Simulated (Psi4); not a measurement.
HOSi, charge +1, singlet, geometry from GFN2-xTB (a state made from the parent by changing its charge); HF/cc-pVDZ, TDA (Psi4).

Here is a job for Psi4.
```
memory 2 GB

molecule {
1 1
  O    -0.00000000   -0.00000000   -1.02917917
  Si    0.00000000    0.00000000    0.45228420
  H     0.00000000    0.00000000    1.90145451
symmetry c1
}

set basis cc-pvdz
set puream true
set save_jk true
set tdscf_states [5]
set tdscf_tda true
set d_convergence 1e-8

energy('td-scf')
print_variables()
```

What the program printed (banner, timings and long lists left out):

```
   => Loading Basis Set <=

    Name: CC-PVDZ
    Role: ORBITAL
    Keyword: BASIS

         ---------------------------------------------------------
                                   SCF
               by Justin Turney, Rob Parrish, Andy Simmonett
                          and Daniel G. A. Smith
                              RHF Reference
         ---------------------------------------------------------

  ==> Geometry <==

    Molecular point group: c1
    Full point group: C_inf_v

    Geometry (in Angstrom), charge = 1, multiplicity = 1:

       Center              X                  Y                   Z               Mass
    ------------   -----------------  -----------------  -----------------  -----------------
         O            0.000000000000     0.000000000000    -0.987120661706    15.994914619570
         SI           0.000000000000     0.000000000000     0.494342708294    27.976926534650
         H            0.000000000000     0.000000000000     1.943513018294     1.007825032230

  Running in c1 symmetry.

  Rotational constants: A = ************  B =      0.64270  C =      0.64270 [cm^-1]
  Rotational constants: A = ************  B =  19267.79135  C =  19267.79135 [MHz]
  Nuclear repulsion =   46.563048670919883

  Charge       = 1
  Multiplicity = 1
  Electrons    = 22
  Nalpha       = 11
  Nbeta        = 11

  ==> Algorithm <==

  SCF Algorithm Type is DF.
  DIIS enabled.
  MOM disabled.
  Fractional occupation disabled.
  Guess Type is SAD.
  Energy threshold   = 1.00e-06
  Density threshold  = 1.00e-08
  Integral threshold = 1.00e-12

  ==> Primary Basis <==

  Basis Set: CC-PVDZ
    Blend: CC-PVDZ
    Number of shells: 17
    Number of basis functions: 37
    Number of Cartesian functions: 39
    Spherical Harmonics?: true
    Max angular momentum: 2

   => Loading Basis Set <=

    Name: (CC-PVDZ AUX)
    Role: JKFIT
    Keyword: DF_BASIS_SCF

  ==> Integral Setup <==

  SCF_SUBTYPE=INCORE selected. In-core MEM_DF algorithm will be used.
  Using in-core AOs.

  ==> MemDFJK: Density-Fitted J/K Matrices <==

    J tasked:                   Yes
    K tasked:                   Yes
    wK tasked:                   No
    Algorithm:                 Core
    Schwarz Cutoff:           1E-12
    Mask sparsity (%):       0.0000
    Fitting Condition:        1E-10

   => Auxiliary Basis Set <=

  Basis Set: (CC-PVDZ AUX)
    Blend: CC-PVDZ-JKFIT
    Number of shells: 69
    Number of basis functions: 205
    Number of Cartesian functions: 236
    Spherical Harmonics?: true
    Max angular momentum: 3

  Minimum eigenvalue in the overlap matrix is 2.0219083999E-02.
  Reciprocal condition number of the overlap matrix is 6.5227295083E-03.
    Using symmetric orthogonalization.

  ==> Pre-Iterations <==

  SCF Guess: Superposition of Atomic Densities via on-the-fly atomic UHF (no occupation information).

   -------------------------
    Irrep   Nso     Nmo
   -------------------------
     A         37      37
   -------------------------
    Total      37      37
   -------------------------

  ==> Iterations <==

                           Total Energy        Delta E     RMS |[F,P]|

   @DF-RHF iter SAD:  -363.52173811211424   -3.63522e+02   0.00000e+00
   @DF-RHF iter   1:  -363.83009237357737   -3.08354e-01   1.51264e-02 ADIIS/DIIS
   @DF-RHF iter   2:  -363.78188416331841    4.82082e-02   1.92736e-02 ADIIS/DIIS
   @DF-RHF iter   3:  -363.99677711972976   -2.14893e-01   7.32632e-04 ADIIS/DIIS
   @DF-RHF iter   4:  -363.99739491142839   -6.17792e-04   1.50238e-04 ADIIS/DIIS
   @DF-RHF iter   5:  -363.99742656316948   -3.16517e-05   3.46784e-05 DIIS
   @DF-RHF iter   6:  -363.99742968753532   -3.12437e-06   1.46995e-05 DIIS
   @DF-RHF iter   7:  -363.99743031231611   -6.24781e-07   5.25544e-06 DIIS
   @DF-RHF iter   8:  -363.99743041603352   -1.03717e-07   6.50605e-07 DIIS
   @DF-RHF iter   9:  -363.99743041709155   -1.05803e-09   6.07472e-08 DIIS
[...]
  @DF-RHF Final Energy:  -363.99743041709576
    Total Energy =                       -363.9974304170957566
[...]

  => Iterations <=
                           Max[D[value]]     Max[|R|]   # vectors
  DavidsonSolver iter   1:   2.54305e-01  1.01862e-01     20
  DavidsonSolver iter   2:   1.62274e-02  1.31219e-02     25
  DavidsonSolver iter   3:   1.21776e-04  1.62742e-03     30
  DavidsonSolver iter   4:   1.51405e-06  3.44750e-04     35
  DavidsonSolver iter   5:   7.34762e-08  9.99414e-05     40
  DavidsonSolver iter   6:   2.57981e-09  1.25643e-05     45
  DavidsonSolver iter   7:   2.51942e-11  1.45322e-06     49
  DavidsonSolver iter   8:   4.35069e-13  4.04287e-07     52      Converged

******************************************************************************************
**********                               WARNING                                **********
**********  Length-gauge rotatory strengths are **NOT** gauge-origin invariant  **********
******************************************************************************************

                                    Excitation Energy         Total Energy        Oscillator Strength             Rotatory Strength
     #   Sym: GS->ES (Trans)        au              eV              au          au (length)    au (velocity)    au (length)    au (velocity)
    ---- -------------------- --------------- --------------- --------------- --------------- --------------- --------------- ---------------
     1        A->A (1 A)       0.22775         6.19732        -363.76968       0.0000          0.0000          0.0000          0.0000
     2        A->A (1 A)       0.23760         6.46532        -363.75983       0.0000          0.0000          0.0000          0.0000
     3        A->A (1 A)       0.23760         6.46532        -363.75983       0.0000          0.0000          0.0000          0.0000
     4        A->A (1 A)       0.23897         6.50257        -363.75847       0.0515          0.0279         -0.0000          0.0000
     5        A->A (1 A)       0.23897         6.50257        -363.75847       0.0515          0.0279          0.0000          0.0000

Contributing excitations
Only contributions with abs(coeff) > 1.00e-01 will be printed:

Excited State    1 (1 A):   0.22775 au   200.06 nm f = 0.0000
  Sums of squares: Xssq =  1.000000e+00
     10a  ->  13a    -0.694238 (48.197%)
     10a  ->  22a    -0.102135 ( 1.043%)
     11a  ->  14a     0.694238 (48.197%)
     11a  ->  23a     0.102135 ( 1.043%)

Excited State    2 (1 A):   0.23760 au   191.77 nm f = 0.0000
  Sums of squares: Xssq =  1.000000e+00
     10a  ->  14a     0.695728 (48.404%)
     11a  ->  13a    -0.695728 (48.404%)

Excited State    3 (1 A):   0.23760 au   191.77 nm f = 0.0000
  Sums of squares: Xssq =  1.000000e+00
     10a  ->  13a    -0.695728 (48.404%)
     11a  ->  14a    -0.695728 (48.404%)

Excited State    4 (1 A):   0.23897 au   190.67 nm f = 0.0515
  Sums of squares: Xssq =  1.000000e+00
     11a  ->  12a     0.979552 (95.952%)
     11a  ->  21a    -0.125296 ( 1.570%)

Excited State    5 (1 A):   0.23897 au   190.67 nm f = 0.0515
  Sums of squares: Xssq =  1.000000e+00
     10a  ->  12a    -0.979552 (95.952%)
     10a  ->  21a     0.125296 ( 1.570%)

******************************************************************************************
**********                               WARNING                                **********
**********       The names of excited state variables changed between 1.5       **********
**********     and 1.6. For a quick solution, remove the symmetry specifier     **********
**********   from the variable name. For full details, see 'Notes on Psivars'   **********
**********                        in the documentation.                         **********
******************************************************************************************

  Variable Map:
  ----------------------------------------------------------------------------
[...]
  Array Variable Map:
  ----------------------------------------------------------------------------
[...]
[...]
```
